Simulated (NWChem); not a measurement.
CH3F3Si (methyltrifluorosilane): name the method

CH3F3Si has 8 atoms, charge 0, and is taken as a singlet. SMILES: `C[Si](F)(F)F`. Geometry: relaxed at PBE0-D4/def2-TZVP.

```xyz
8

C    -0.8053   -0.1827    0.5240
Si    0.7028    0.1415   -0.4564
F     1.9734   -0.5472    0.1792
F     0.5694   -0.4030   -1.9324
F     1.0140    1.6860   -0.5578
H    -1.0022   -1.2552    0.5795
H    -0.6903    0.1999    1.5401
H    -1.6698    0.3037    0.0679
```

A calculation with NWChem 7.3.0 gave:

The total energy is -629.1319 Eh and the dipole moment is 2.30 D. The HOMO energy is -9.91 eV and the LUMO energy is 1.37 eV. The HOMO–LUMO gap is 11.28 eV. The largest force is 0.782 eV/Å.

Q: Which of these levels gave the numbers?
A. HF/3-21G
B. HF/STO-3G
C. B3LYP/6-31G* (spherical functions)
D. B3LYP/6-31G* (Cartesian functions)

A: C. The others give -618.9598 Eh (HF/STO-3G), -629.1390 Eh (B3LYP/6-31G* (Cartesian functions)), -623.7337 Eh (HF/3-21G).

Run times: 4 timed runs behind this (inputs of 8 atoms) took 2.5 to 40 s of wall time each, on one thread of Intel Xeon Platinum 8488C (Sapphire Rapids). The hosts were shared, so the times are rough.
